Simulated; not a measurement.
Nudged elastic band run: Tl12HC

The input (input.yaml):

```yaml
crystal:
  lattice:
    - [6.92, 0.0, 0.0]
    - [3.46, 5.992896, 0.0]
    - [0.0, 0.0, 17.53254]
  atoms:
    - { symbol: Tl, position: [0.0, 0.0, 0.0570368] }
    - { symbol: Tl, position: [0.5, 0.0, 0.0570368] }
    - { symbol: Tl, position: [0.0, 0.5, 0.0570368] }
    - { symbol: Tl, position: [0.5, 0.5, 0.0570368] }
    - { symbol: Tl, position: [-0.16289685, 0.33465085, 0.22666207] }
    - { symbol: Tl, position: [0.33857551, 0.32436291, 0.22828106] }
    - { symbol: Tl, position: [-0.17330497, 0.83607125, 0.22836948] }
    - { symbol: Tl, position: [0.33489313, 0.832636, 0.23038622] }
    - { symbol: Tl, position: [-0.01491942, 0.00442078, 0.3882849] }
    - { symbol: Tl, position: [0.51588705, 0.01249068, 0.45521314] }
    - { symbol: Tl, position: [0.00526232, 0.50180518, 0.38822833] }
    - { symbol: Tl, position: [0.50763078, 0.48185569, 0.38820243] }
    - { symbol: C, position: [0.32381453, 0.82044256, 0.45400775] }
    - { symbol: H, position: [0.29040957, 0.78689814, 0.51310461] }
basis:
  ecutwfc: 420.0
kpoints:
  mp_grid: { grid: [4, 4, 1] }
hamiltonian:
  xc: pbe
scf:
  occupations: { method: fermi_dirac, width: 0.1 }
  lower_state_search: "off"
neb:
  images: 5
  f_tol: 0.05
  initial_path: idpp
  max_iterations: 80
  spring: 2.0
  constraints: [{ sites: [0, 1, 2, 3] }]
  final_atoms:
    - { symbol: Tl, position: [0.0, 0.0, 0.0570368] }
    - { symbol: Tl, position: [0.5, 0.0, 0.0570368] }
    - { symbol: Tl, position: [1.0e-08, 0.49999998, 0.0570368] }
    - { symbol: Tl, position: [0.50000001, 0.49999998, 0.0570368] }
    - { symbol: Tl, position: [-0.16001591, 0.35502955, 0.22794069] }
    - { symbol: Tl, position: [0.33698118, 0.3494772, 0.2350129] }
    - { symbol: Tl, position: [-0.168705, 0.86666901, 0.22689676] }
    - { symbol: Tl, position: [0.33061875, 0.85179173, 0.23267729] }
    - { symbol: Tl, position: [0.05699821, 0.135182, 0.40053392] }
    - { symbol: Tl, position: [0.51633317, 0.01446751, 0.53375002] }
    - { symbol: Tl, position: [0.27391914, 0.55215922, 0.45243126] }
    - { symbol: Tl, position: [0.69602673, 0.68970253, 0.37840639] }
    - { symbol: C, position: [0.36927013, 0.8346966, 0.44886836] }
    - { symbol: H, position: [-0.12710806, 0.80398503, 0.4406114] }
  order_check: true
```

Command:

```bash
$ dft run input.yaml --threads 4 --pin off --max-ram 10240MiB --backend cpu --events-out ev --progress --plain --runs-dir out
```

Output, in part (warnings, iteration lines):

```
NEB end point (image 0): max|allowed force component| = 7.119e-3 eV/Å (the criterion of neb.relax_end_points is 1.000e-2)
NEB end point (image 6): max|allowed force component| = 2.228e-2 eV/Å (the criterion of neb.relax_end_points is 1.000e-2)
NEB iter   1: max|band force component| = 2.883e0 eV/Å  barrier→ = 3.4503 eV  barrier← = 1.6077 eV  Δτ_max = 0.2000 Å  (53 SCF iters)
NEB iter   2: max|band force component| = 2.088e0 eV/Å  barrier→ = 3.0542 eV  barrier← = 1.2116 eV  Δτ_max = 0.2000 Å  (40 SCF iters)
NEB iter   3: max|band force component| = 1.213e1 eV/Å  barrier→ = 2.8232 eV  barrier← = 0.9806 eV  Δτ_max = 0.1076 Å  (41 SCF iters)
NEB iter   4: max|band force component| = 1.206e0 eV/Å  barrier→ = 2.7510 eV  barrier← = 0.9084 eV  Δτ_max = 0.2000 Å  (37 SCF iters)
NEB iter   5: max|band force component| = 1.275e0 eV/Å  barrier→ = 2.4462 eV  barrier← = 0.6036 eV  Δτ_max = 0.1014 Å  (39 SCF iters)
NEB iter   6: max|band force component| = 7.463e-1 eV/Å  barrier→ = 2.2864 eV  barrier← = 0.4438 eV  Δτ_max = 0.2000 Å  (36 SCF iters)
NEB iter   7: max|band force component| = 1.060e0 eV/Å  barrier→ = 2.3381 eV  barrier← = 0.4955 eV  Δτ_max = 0.1013 Å  (38 SCF iters)
NEB iter   8: max|band force component| = 3.373e-1 eV/Å  barrier→ = 2.3293 eV  barrier← = 0.4867 eV  CI = image 4  Δτ_max = 0.2000 Å  (36 SCF iters)
[... lines left out ...]
NEB iter  80: max|band force component| = 1.352e-1 eV/Å  barrier→ = 2.3403 eV  barrier← = 0.4977 eV  CI = image 3  Δτ_max = 0.1005 Å  (32 SCF iters)
Error: NEB band did not converge after 80 iterations, 1 of which met `neb.f_tol` and sent the band, or an image, back on the path (`neb.climbing`): max|band force component| = 1.35e-1 eV/Å (threshold 5.0e-2), which iteration 38 met ahead of a move of the climbing image (`neb.f_tol`); raise …
```

The run ended unconverged. The band force fell under the threshold earlier too, but the program's further tests of the path sent the band on. The band didn't meet its force threshold, so its energies are provisional: the largest band force was still 0.14 eV/Å, and over the last iterations the top moved between 2.34 and 2.36 eV. Neighbouring images lie up to 3.0 Å apart, so the band is torn or far too coarse. Limits of this set-up: coarse k mesh, thin slab, slab without dipole correction, a typed lattice constant that wasn't relaxed here.

Final band (atoms are numbered from 1 in the order of the input):

```csv
image,path coordinate (Å),energy (eV),C13–H14 (Å),Tl7–Tl12 (Å),Tl11–C13 (Å)
0,0.00,0.00,1.11,4.78,3.99
1,3.02,0.38,1.11,3.85,3.11
2,6.03,0.44,1.11,3.39,2.30
3,9.05,2.34,2.07,4.27,2.36
4,11.34,2.09,3.10,3.79,2.38
5,13.62,1.97,3.39,3.56,2.44
6,15.90,1.84,3.39,3.25,2.36
```

The run took 42 min on 4 threads of AMD EPYC 9R45 96-Core Processor (Zen 5) (shared host), peak memory 5.7 GiB.
